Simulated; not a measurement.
Values are calculated unless marked as measured or tabulated.
The table gives one normalised radial function P(r) = r R(r) (large component) of Fm12+ in [Hg] 5f6 6p1 6d1 (r in bohr). Level of theory: Dirac Kohn-Sham, RPBE, spin-unpolarised, spherical densities, finite nucleus; open shells are shared between the two j in proportion to 2j + 1; Fermi nuclear charge, rms radius 5.89 fm (estimated from 0.836 A^(1/3) + 0.57 fm) (a radial shooting solver on a logarithmic mesh with Libxc functionals).

r,P
0.00186,0.0000
0.002865,0.0000
0.004449,0.0000
0.006853,0.0001
0.01064,0.0003
0.01639,0.0014
0.02545,0.0066
0.0392,0.0266
0.06086,0.0943
0.09375,0.2624
0.1456,0.5346
0.2242,0.6374
0.3482,0.1240
0.5363,-0.8055
0.8327,-1.1758
1.283,-0.6865
1.991,-0.1478
3.068,-0.0079
4.763,0.0000

Which n and l does it have? It may be an empty orbital.

Answer. n = 5, l = 3: the number of nodes gives n - l - 1 = 1, the rise at small r points to l (this Dirac orbital starts outside the nucleus as r^gamma with gamma = sqrt((l + 1)^2 - (Z/c)^2) = 3.93; the j = 7/2 orbital of l + 1 starts with the same power, but with a smaller coefficient, and then steepens), and the extent must fit the shell. The curve is that of 5f7/2; the two j differ most near the nucleus, where j = l - 1/2 has the larger amplitude, and in heavy atoms j = l - 1/2 is also the more compact. 5f7/2: eigenvalue -205.00 eV, 1 radial node at r = 0.370 bohr, <r> = 0.887 bohr, 90 % of the charge inside 1.32 bohr.

Cost: the run behind this took 0.26 s (wall time) on one thread (processor not recorded).
